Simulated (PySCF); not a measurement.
# Computed structure and properties of Nd2H6

System: Nd2H6 (singlet in the valence; each metal's 4f electrons, 3 of them, lie in its core potential, out of spins and levels); start: template (D2h). Method: PySCF 2.14.0, RKS B3LYP, Nd lcecp-1-SVP with ECP49, H def2-SVP; non-relativistic Hamiltonian with scalar-relativistic core potentials where named; density fitting; no spin-orbit coupling.

Input of the relaxation:

```python
mol = gto.M(atom='''
Nd     0.00000     0.00000     1.71950
Nd    -0.00000    -0.00000    -1.71950
H      1.47050     0.00000    -0.00000
H     -1.47050    -0.00000     0.00000
H      0.00000     1.91990     2.91660
H      0.00000    -1.91990     2.91660
H     -0.00000     1.91990    -2.91660
H     -0.00000    -1.91990    -2.91660''',
    basis={'Nd': 'lcecp-1-SVP', 'H': 'def2-SVP'},
    ecp={'Nd': 'lcecp-1-SVP'},
    charge=0, spin=0)
mf = dft.RKS(mol, xc='B3LYP')
mf.grids.atom_grid = (50, 194)  # f atoms: unpruned, at least (60, 302)
mf = mf.density_fit()  # fitting sets: Nd AutoAux, H def2-universal-JKFIT
mf.conv_tol = 1e-08; mf.max_cycle = 55
mf.kernel(dm0)  # dm0: converged density of the start geometry
# quasi-Newton relaxation in Cartesian coordinates to a largest gradient under 0.00045 Eh/bohr, steps kept in the point group
```

Run from Python with OMP_NUM_THREADS=2; the lines above give its settings. Where DIIS fails, smearing, a level shift and second-order steps follow.
It took 29 s on 2 threads of Arm Neoverse V2 (shared host), from the converged density of the start.

Course of the relaxation:

```json
{"step": "0", "energy above end (eV)": "0.7082", "largest force component within the symmetry (eV/Å)": "1.962"}
{"step": "1", "energy above end (eV)": "0.3702", "largest force component within the symmetry (eV/Å)": "1.475"}
{"step": "2", "energy above end (eV)": "0.0311", "largest force component within the symmetry (eV/Å)": "0.152"}
{"step": "3", "energy above end (eV)": "0.0195", "largest force component within the symmetry (eV/Å)": "0.116"}
{"step": "4", "energy above end (eV)": "0.0013", "largest force component within the symmetry (eV/Å)": "0.086"}
{"step": "5", "energy above end (eV)": "0.0005", "largest force component within the symmetry (eV/Å)": "0.052"}
{"step": "6", "energy above end (eV)": "0.0001", "largest force component within the symmetry (eV/Å)": "0.021"}
{"step": "7", "energy above end (eV)": "0.0000", "largest force component within the symmetry (eV/Å)": "0.005"}
```

Relaxed geometry (D2h):

```xyz
8

Nd    0.0000    0.0000    1.8516
Nd    0.0000    0.0000   -1.8516
H     1.2807    0.0000    0.0000
H    -1.2807    0.0000    0.0000
H     0.0000    1.7335    2.9699
H     0.0000   -1.7335    2.9699
H     0.0000    1.7335   -2.9699
H     0.0000   -1.7335   -2.9699
```

```tsv
contact	Å
Nd1–H3 (H)	2.251
Nd1–H4 (H)	2.251
Nd1–H5 (H)	2.063
Nd1–H6 (H)	2.063
Nd2–H7 (H)	2.063
Nd2–H8 (H)	2.063
```

On the finer grid (75, 302):

The HOMO is -6.68 eV. The LUMO is -2.47 eV. The dipole about the centre of mass is 0.00 D, the set of Mulliken populations of Nd1 outside the core potential is s 2.52, p 6.35, d 1.37, f 0.02 and the D3(BJ) dispersion energy (not in the energies) is -0.258 eV.

| atom | Mulliken (e) | Löwdin (e) | spin (e) |
| --- | --- | --- | --- |
| Nd1 | 0.74 | 0.49 | 0.00 |
| Nd2 | 0.74 | 0.49 | 0.00 |
| H3 | -0.33 | -0.13 | 0.00 |
| H4 | -0.33 | -0.13 | 0.00 |
| H5 | -0.21 | -0.18 | 0.00 |
| H6 | -0.21 | -0.18 | 0.00 |
| H7 | -0.21 | -0.18 | 0.00 |
| H8 | -0.21 | -0.18 | 0.00 |

The 4f levels lie in the core potential and are missing. Their spin isn't counted.

On the grid (50, 194), as all that follows. Harmonic modes: a minimum; lowest 119 cm⁻¹ (negative: unstable), highest 1446 cm⁻¹, zero-point energy 0.834 eV.

Taking off one H (charge -1, singlet; the rest: singlet) in vacuum, both parts rigid, costs 10.82 eV; the small basis without counterpoise inflates it. Most of it is the attraction of opposite charges; other ways to part are cheaper, and one spin state was tried for the rest.

Rigid scan of H along the line from its metal, all other atoms held (where the atom bridges, its other bond changes as well):

```
distance to H3 (Å)  energy (eV)
              1.95        0.281
              2.05        0.112
              2.15        0.025
              2.25        0.000
              2.35        0.020
              2.45        0.074
              2.65        0.245
              2.95        0.564
              3.35        0.981
              3.85        1.487
```

One start shape was tried, so this needn't be the lowest isomer.

An lcecp potential fixes the number of 4f electrons, so in runs with it no electron can move into or out of that shell.
